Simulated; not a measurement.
`[NH2][Zn][N]([SiH3])[SiH3]` + HCl → `[SiH3][N]([SiH3])[Zn][Cl]` + NH₃ at 500 K and 1 bar (ligand exchange at a Zn–N bond).

Gas-phase electronic energies from the program, PBE0-D4/def2-TZVP geometries. CCSD(T)/CBS is the MP2 limit (def2-TZVPP, def2-QZVPP) plus CCSD(T) − MP2 in def2-TZVPP, frozen cores. This one scheme is used for every species. Scalar relativity is left out up to krypton. One conformer a species, not always the lowest.

| species | CCSD(T)/CBS energy (Eh) | H − E (kJ/mol) | S (J/(mol·K)) |
| --- | --- | --- | --- |
| `[NH2][Zn][N]([SiH3])[SiH3]` | -2470.82045 | 276.5 | 513.0 |
| HCl | -460.38127 | 32.5 | 201.9 |
| `[SiH3][N]([SiH3])[Zn][Cl]` | -2874.73810 | 208.6 | 490.4 |
| NH₃ | -56.50880 | 108.2 | 211.8 |

H − E and S are ideal-gas, rigid-rotor, harmonic terms from PBE0-D4/def2-TZVP, for one conformer and one mirror image of each species. 1 Eh = 2625.50 kJ/mol, R = 8.31446 J/(mol·K).

By hand: ΔE, ΔH, ΔS and ΔG.

ΔE = (-2874.73810) + (-56.50880) − (-2470.82045) − (-460.38127) = -0.04518 Eh = -118.6 kJ/mol. Δ(H − E) = 208.6 + 108.2 − 276.5 − 32.5 = 7.8, so ΔH = -110.8 kJ/mol. ΔS = 490.4 + 211.8 − 513.0 − 201.9 = -12.7 J/(mol·K). ΔG = -110.8 − 500 × (-12.7)/1000 = -104.5 kJ/mol.

By hand: the equilibrium constant, and the temperature at which ΔG would vanish if ΔH and ΔS stayed fixed.

log₁₀ K = −ΔG/(RT ln 10) = 10.9. ΔG = 0 at ΔH/ΔS = 8724 K, far beyond where these terms or the molecules hold.

The number of gas molecules stays the same, so ΔS is small and ΔH decides. A doubt of 5 kJ/mol in ΔE shifts log₁₀ K by 0.5 here. Other conformers and mirror images would add mixing entropy, several J/(mol·K) or more a flexible species. Modes under 60 cm⁻¹, often nearly free rotors, make the harmonic entropy too high. These are equilibria of isolated gas molecules and say nothing of rates. Largest T1 diagnostic: 0.015 (customary marks: 0.02 for closed shells, 0.045 for open ones).

Wall-clock times of runs on species here (2 to 13 atoms): CCSD(T)/def2-TZVPP single point (2 runs), 0.25 to 1.6 s each on 2 threads; PBE0-D4/def2-TZVPP single point (4 runs), 0.2 to 7 s each on 2 to 4 threads; CCSD(T)/def2-QZVPP single point (2 runs), 0.95 to 10 s each on 2 threads; PBE0-D4/def2-TZVP relaxation (4 runs), 0.65 s to 2.7 min each on 2 to 4 threads; PBE0-D4/def2-TZVP vibrational analysis (4 runs), 1.5 s to 5.3 min each on 2 to 4 threads. They ran on various AMD EPYC, Arm Neoverse and Intel Xeon processors (where recorded). Some hosts were shared, so the times are rough. The program was a development build.
